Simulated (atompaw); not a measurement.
**Ac (Z = 89): one change to a PAW (atompaw) potential, before and after**

actinium, PAW, made with atompaw 4.2.0.5 (PBE, scalar-relativistic). Core [Xe] 4f14 5d10, reference 5f0 6s2 6p6 6d1 7s1 7p0 (charge +1). Waves: 6s (bound): rc 2.15 bohr; 7s (bound): rc 3.00 bohr; 6p (bound): rc 2.35 bohr; 7p (bound, empty): rc 2.85 bohr; 6d (bound): rc 3.00 bohr; 6d channel at -0.15 Ry: rc 3.00 bohr; 5f (bound, empty): rc 3.00 bohr; 5f channel at 0.95 Ry: rc 1.80 bohr. Local part: bessel scheme, radius 2.00 bohr. Core correction: smooth core density matched at 2.25 bohr. Augmentation charge: gaussian compensation charge, radius 2.20 bohr; PAW radius 3.00 bohr; waves and projectors: custom polynom2 7 10 vanderbiltortho.

All-electron outer shells of the reference configuration (PBE, scalar-relativistic, ld1.x):

```
shell  level (eV)  outermost node (bohr)  outermost maximum (bohr)
   5p     -180.95                   0.43                      0.75
   5d      -85.94                   0.45                      0.86
   6s      -46.37                   0.84                      1.45
   6p      -25.87                   0.95                      1.75
   7s       -8.67                   1.89                      3.57
   6d       -7.45                   1.17                      2.55
   5f       -5.60                   0.47                      1.25
   7p       -5.14                   2.36                      4.71
```

Change: augmentation gaussian compensation charge, radius 2.20 bohr; PAW radius 3.00 bohr; waves and projectors: custom rrkj gramschmidtortho.

Cutoffs: the cutoffs (Ry, on a coarse ladder) from which the occupation-weighted sum of valence levels, in a spherical-Bessel basis at the reference potential, stays within 10 and 1 mRy of its value at 400 Ry; they do not see the model core or the augmentation charge, which bear on the density cutoff.

Question: What does the change do?

Answer: The potential gets softer (18 Ry and 30 Ry → 15 Ry and 25 Ry); the range in which the f phases agree widens (upper end 1.5 → 4.7); neither file shows a bound ghost.

```csv
quantity,base,changed
"cutoff, loose",18 Ry,15 Ry
"cutoff, tight",30 Ry,25 Ry
loose cutoff by channel (10 mRy a level),"s 8 Ry, p 8 Ry, d 8 Ry","s 8 Ry, p 10 Ry, d 8 Ry"
bound ghosts,none,none
s: phases at 3.01 bohr within 0.05 rad from the reference energy up to (Ry; the scan ends near 5),-0.2,-0.1
p: phases at 3.01 bohr within 0.05 rad from the reference energy up to (Ry; the scan ends near 5),0.3,0.9
d: phases at 3.01 bohr within 0.05 rad from the reference energy up to (Ry; the scan ends near 5),3.0,2.6
f: phases at 3.01 bohr within 0.05 rad from the reference energy up to (Ry; the scan ends near 5),1.5,4.7
lowest overlap eigenvalue by channel,"s 0.35, p 0.31, d 0.91, f 1.00","s 0.11, p 0.18, d 0.89, f 0.77"
```

 The cutoffs see the waves, projectors and local potential, not the compensation charge or the core.

Run times: of two timed runs behind this, the shorter took 12 s of wall time and the longer 13 s, on one thread (processor not recorded).
